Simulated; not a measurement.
Problem. Rf1.125+, 102.875 electrons, occupied as [Hg] 5f14 6p(1/2: 2, 3/2: 3.875) 6d1 7s2 (fractional occupations, a model configuration). Calculated with a radial shooting solver on a logarithmic mesh with Libxc functionals: Dirac Kohn-Sham, PBE, spin-unpolarised, spherical densities, finite nucleus; open shells fill j = l - 1/2 first; Fermi nuclear charge, rms radius 5.95 fm (estimated from 0.836 A^(1/3) + 0.57 fm). Some entries of the table are withheld. Estimate them.

| orbital | occ. | eigenvalue (hartree) | <r> (bohr) |
|---|---|---|---|
| 1s1/2 | 2 | -5774.444 | 0.01125 |
| 2s1/2 | 2 | -1133.145 | 0.04625 |
| 2p1/2 | 2 | -1099.728 | 0.03662 |
| 2p3/2 | 4 | -835.4415 | 0.04863 |
| 3s1/2 | 2 | -297.0648 | 0.1214 |
| 3p1/2 | 2 | (1) | 0.1130 |
| 3p3/2 | 4 | (2) | 0.1344 |
| 3d3/2 | 4 | (3) | 0.1151 |
| 3d5/2 | 6 | (4) | 0.1211 |
| 4s1/2 | 2 | -81.18067 | 0.2612 |
| 4p1/2 | 2 | -73.65302 | 0.2575 |
| 4p3/2 | 4 | -56.30671 | 0.2977 |
| 4d3/2 | 4 | -44.48932 | 0.2903 |
| 4d5/2 | 6 | -41.48778 | 0.3016 |
| 4f5/2 | 6 | -25.92057 | 0.2826 |
| 4f7/2 | 8 | -25.06773 | 0.2879 |
| 5s1/2 | 2 | -19.47403 | 0.5261 |
| 5p1/2 | 2 | -16.27369 | 0.5391 |
| 5p3/2 | 4 | -11.62768 | 0.6223 |
| 5d3/2 | 4 | (5) | 0.6732 |
| 5d5/2 | 6 | (6) | 0.7008 |
| 6s1/2 | 2 | -3.16906 | 1.144 |
| 6p1/2 | 2 | -2.17077 | 1.258 |
| 6p3/2 | 3.875 | -1.41465 | 1.528 |
| 5f5/2 | 6 | -1.04690 | 0.9270 |
| 5f7/2 | 8 | -0.93706 | 0.9565 |
| 7s1/2 | 2 | -0.49167 | 3.006 |
| 6d3/2 | 1 | -0.40926 | 2.322 |
| 6d5/2 | 0 | -0.36724 | 2.489 |

Solution. 
(1) 3p1/2 eigenvalue (hartree): -281.2057
(2) 3p3/2 eigenvalue (hartree): -218.3997
(3) 3d3/2 eigenvalue (hartree): -193.5209
(4) 3d5/2 eigenvalue (hartree): -181.8539
(5) 5d3/2 eigenvalue (hartree): -6.95459
(6) 5d5/2 eigenvalue (hartree): -6.27610

Cost: the run behind this needed 0.29 s (wall time) on one thread of Arm Neoverse N1. The host was shared with other jobs.
